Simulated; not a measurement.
## Nudged elastic band run: K$_{16}$C

Input:

```yaml
crystal:
  lattice:
    - [10.46, 0.0, 0.0]
    - [0.0, 10.46, 0.0]
    - [0.0, 0.0, 10.46]
  atoms:
    - { symbol: K, position: [-0.00014786, -0.01651195, -0.00804342] }
    - { symbol: K, position: [0.49984835, 0.05042489, 0.05785521] }
    - { symbol: K, position: [-0.00014777, 0.51660386, -0.00803623] }
    - { symbol: K, position: [-0.00017617, -0.01506891, 0.52250975] }
    - { symbol: K, position: [0.2279148, 0.2500886, 0.25707673] }
    - { symbol: K, position: [0.49984867, 0.44963036, 0.05798271] }
    - { symbol: K, position: [0.49983294, 0.05310697, 0.45637534] }
    - { symbol: K, position: [0.7717663, 0.25008911, 0.25699433] }
    - { symbol: K, position: [-0.000176, 0.51516053, 0.52250184] }
    - { symbol: K, position: [0.25127773, 0.75005012, 0.2579401] }
    - { symbol: K, position: [0.25065751, 0.25004722, 0.75777578] }
    - { symbol: K, position: [0.49983326, 0.44693132, 0.45623858] }
    - { symbol: K, position: [0.74839353, 0.75005017, 0.25791622] }
    - { symbol: K, position: [0.74901308, 0.25004737, 0.75778584] }
    - { symbol: K, position: [0.28685245, 0.75002426, 0.75670471] }
    - { symbol: K, position: [0.71282048, 0.75002421, 0.75672462] }
    - { symbol: C, position: [0.49982098, 0.24998476, 0.25610759] }
basis:
  ecutwfc: 420.0
kpoints:
  mp_grid: { grid: [2, 2, 2] }
hamiltonian:
  xc: pbe
  dispersion: d3bj
scf:
  occupations: { method: fermi_dirac, width: 0.1 }
  lower_state_search: "off"
neb:
  images: 5
  f_tol: 0.03
  initial_path: idpp
  max_iterations: 42
  optimiser: lbfgs
  spring: 10.0
  final_atoms:
    - { symbol: K, position: [-0.00866826, -0.01672166, 0.00020532] }
    - { symbol: K, position: [0.52378995, -0.0146112, 0.00016521] }
    - { symbol: K, position: [-0.00866309, 0.51639904, 0.00020559] }
    - { symbol: K, position: [0.05861187, 0.05225037, 0.50016886] }
    - { symbol: K, position: [0.25758814, 0.24979977, 0.22672936] }
    - { symbol: K, position: [0.52378106, 0.51429493, 0.00016608] }
    - { symbol: K, position: [0.45533395, 0.05056935, 0.50015941] }
    - { symbol: K, position: [0.75624062, 0.24986915, 0.25073909] }
    - { symbol: K, position: [0.05854001, 0.44739339, 0.50016845] }
    - { symbol: K, position: [0.25780282, 0.74982851, 0.25159946] }
    - { symbol: K, position: [0.25762546, 0.24980081, 0.77365273] }
    - { symbol: K, position: [0.45537678, 0.44913128, 0.50015996] }
    - { symbol: K, position: [0.75640918, 0.7498208, 0.28791536] }
    - { symbol: K, position: [0.75625383, 0.24986911, 0.74960038] }
    - { symbol: K, position: [0.25777781, 0.74982918, 0.74872844] }
    - { symbol: K, position: [0.75647866, 0.74982073, 0.71244093] }
    - { symbol: C, position: [0.25844031, 0.24984794, 0.50015785] }
  order_check: true
```

Run as:

```bash
$ dft run input.yaml --threads 4 --pin off --max-ram 10240MiB --backend cpu --events-out ev --progress --plain --runs-dir out
```

Output, in part (warnings, iteration lines):

```
NEB end point (image 0): max|allowed force component| = 1.874e-2 eV/Å (the criterion of neb.relax_end_points is 1.000e-2)
NEB end point (image 6): max|allowed force component| = 2.044e-2 eV/Å (the criterion of neb.relax_end_points is 1.000e-2)
NEB iter   1: max|band force component| = 4.839e-1 eV/Å  barrier→ = 0.9837 eV  barrier← = 0.9833 eV  CI = image 3  Δτ_max = 0.0077 Å  (66 SCF iters)
NEB iter   2: max|band force component| = 4.531e-1 eV/Å  barrier→ = 0.9747 eV  barrier← = 0.9743 eV  CI = image 3  Δτ_max = 0.2000 Å  (30 SCF iters)
NEB iter   3: max|band force component| = 9.489e-1 eV/Å  barrier→ = 0.8672 eV  barrier← = 0.8668 eV  CI = image 3  Δτ_max = 0.0165 Å  (41 SCF iters)
NEB iter   4: max|band force component| = 6.235e-1 eV/Å  barrier→ = 0.8635 eV  barrier← = 0.8631 eV  CI = image 3  Δτ_max = 0.0378 Å  (30 SCF iters)
NEB iter   5: max|band force component| = 2.180e-1 eV/Å  barrier→ = 0.8495 eV  barrier← = 0.8491 eV  CI = image 3  Δτ_max = 0.0154 Å  (32 SCF iters)
NEB iter   6: max|band force component| = 2.557e-1 eV/Å  barrier→ = 0.8393 eV  barrier← = 0.8389 eV  CI = image 3  Δτ_max = 0.0050 Å  (30 SCF iters)
NEB iter   7: max|band force component| = 1.762e-1 eV/Å  barrier→ = 0.8377 eV  barrier← = 0.8373 eV  CI = image 3  Δτ_max = 0.0248 Å  (30 SCF iters)
NEB iter   8: max|band force component| = 2.174e-1 eV/Å  barrier→ = 0.8244 eV  barrier← = 0.8241 eV  CI = image 3  Δτ_max = 0.0035 Å  (31 SCF iters)
[... lines left out ...]
NEB iter  42: max|band force component| = 2.037e-1 eV/Å  barrier→ = 0.5939 eV  barrier← = 0.5936 eV  CI = image 3  Δτ_max = 0.0031 Å  (30 SCF iters)
Error: NEB band did not converge after 42 iterations: max|band force component| = 2.04e-1 eV/Å (threshold 3.0e-2); raise `neb.max_iterations` in a new run, which can start from the last band evaluated (`neb.initial_path`, with `crystal.atoms` and `neb.final_atoms` set to its first and last images), …
```

The run ended unconverged. The band didn't meet its force threshold, so its energies are provisional: the largest band force was still 0.20 eV/Å, and over the last iterations the top moved between 0.59 and 0.61 eV. Limits of this set-up: coarse k mesh, a small cell, in which the defect meets its images.

Final band (atoms are numbered from 1 in the order of the input):

```
image  path coordinate (Å)  energy (eV)  K2–K6 (Å)  K2–K7 (Å)  K2–C17 (Å)
    0                 0.00         0.00       4.18       4.17        2.94
    1                 0.89         0.16       4.41       4.35        3.27
    2                 1.77         0.49       4.80       4.65        4.01
    3                 2.68         0.59       5.04       4.83        4.82
    4                 3.58         0.49       5.14       4.87        5.44
    5                 4.45         0.17       5.21       4.94        5.92
    6                 5.34         0.00       4.93       5.32        6.54
```

The run took 52 min on 4 threads of Arm Neoverse V2, on a shared host, peak memory 5 GiB.
